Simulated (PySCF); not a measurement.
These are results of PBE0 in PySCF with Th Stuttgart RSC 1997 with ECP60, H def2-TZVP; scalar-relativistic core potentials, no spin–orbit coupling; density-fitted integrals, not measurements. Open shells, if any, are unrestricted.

**Question.** What shape and geometry does isolated singlet [ThH3]+ take (every ligand bound to Th)?

**Answer.** Formally Th is in oxidation state +4, with 0 electrons left for the f, d and s shells; the Mulliken f population is 0.36. The lowest minimum found is a singlet of C3v symmetry with Th–H 1.985 Å (×3); H–Th–H 103.7° (×3). Its harmonic wavenumbers are 406 (a1), 509 (e), 1663 (e), 1719 (a1) cm⁻¹ and its dipole moment is 3.89 D about the centre of mass.

Stability towards spin polarisation was not tested. Only a few start shapes were tried, so a lower isomer may exist. No spin–orbit coupling is included, which matters more the heavier the element.

Time and hardware: the PySCF run behind this (4 atoms in its input) took 61 s on 2 threads of Arm Neoverse N1. The host was shared with other jobs, which can slow a run.
